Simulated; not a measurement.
Basis sets compared for Ni tetraethynylporphyrin (C28H12N4Ni). Charge 0, multiplicity 1. Geometry PBE-D4/def2-SVP. The program on 2 threads of AMD EPYC 7R13 on a shared host and a share (18 GiB) of an NVIDIA H100 80GB HBM3; times are rough, and most runs start from earlier orbitals.

Cartesian coordinates in Å:
```
C -1.9640 -5.7698 -0.2659
C -1.5689 -4.6101 -0.2111
C -1.1100 -3.2606 -0.1487
C -1.4836 -2.3666 -1.1630
C -2.3177 -2.7616 -2.2681
C -2.4751 -1.6506 -3.0482
C -1.7340 -0.5960 -2.4068
N -1.1217 -1.0330 -1.2449
C -1.6679 0.7020 -2.9345
C -2.3603 0.9926 -4.1477
C -2.9565 1.2414 -5.1901
C -0.9401 1.7218 -2.3038
C -0.8629 3.0562 -2.8390
C -0.0816 3.7726 -1.9764
C 0.3047 2.8639 -0.9285
N -0.2217 1.5991 -1.1270
C 1.1158 3.2592 0.1454
C 1.5776 4.6078 0.2054
C 1.9742 5.7671 0.2571
C 1.4848 2.3666 1.1627
C 2.3152 2.7628 2.2702
C 2.4682 1.6532 3.0532
C 1.7287 0.5980 2.4107
N 1.1209 1.0337 1.2459
C 1.6627 -0.7000 2.9383
C 2.3518 -0.9903 4.1534
C 2.9448 -1.2406 5.1973
C 0.9396 -1.7213 2.3045
C 0.8658 -3.0568 2.8375
C 0.0889 -3.7745 1.9721
C -0.2989 -2.8653 0.9252
N 0.2232 -1.5992 1.1264
H -2.3124 -6.7918 -0.3141
H -2.7194 -3.7704 -2.4054
H -3.0369 -1.5288 -3.9797
H -3.4817 1.4606 -6.1090
H -1.3551 3.3778 -3.7622
H 0.2213 4.8234 -2.0216
H 2.3239 6.7889 0.3026
H 2.7177 3.7714 2.4070
H 3.0263 1.5325 3.9870
H 3.4676 -1.4612 6.1173
H 1.3571 -3.3781 3.7613
H -0.2107 -4.8264 2.0152
Ni 0.0002 0.0001 0.0001
```

Single mean-field runs in def2-SVP, def2-TZVP are fitted with def2-universal-jkfit. The restricted singlet is unstable towards broken spin symmetry in Hartree–Fock (as tested in another run); at PBE-D4/def2-SVP, PBE-D4/def2-TZVP, PBE0-D4/def2-SVP, PBE0-D4/def2-TZVP this wasn't settled.

Binding counts from free atoms (C triplet, N quartet, H doublet, Ni triplet) in the same basis, without a counterpoise term.

```json
{"level": "PBE-D4/def2-SVP (with forces)", "functions": "539", "energy (Eh)": "-2798.5662", "HOMO (eV)": "-4.97", "LUMO (eV)": "-3.45", "binding per atom (eV)": "5.98", "wall time": "6.5 s"}
{"level": "PBE0-D4/def2-SVP (with forces)", "functions": "539", "energy (Eh)": "-2798.5829", "HOMO (eV)": "-5.77", "LUMO (eV)": "-2.91", "binding per atom (eV)": "5.78", "wall time": "9.5 s"}
```

(1) Estimate the rows for PBE-D4/def2-TZVP, PBE0-D4/def2-TZVP.

## Answers

(1) 
```csv
level,functions,energy (Eh),HOMO (eV),LUMO (eV),binding per atom (eV),wall time
PBE-D4/def2-TZVP,1109,-2800.1409,-5.18,-3.60,5.86,8.5 s
PBE0-D4/def2-TZVP,1109,-2800.1431,-5.81,-2.96,5.66,11 s
```
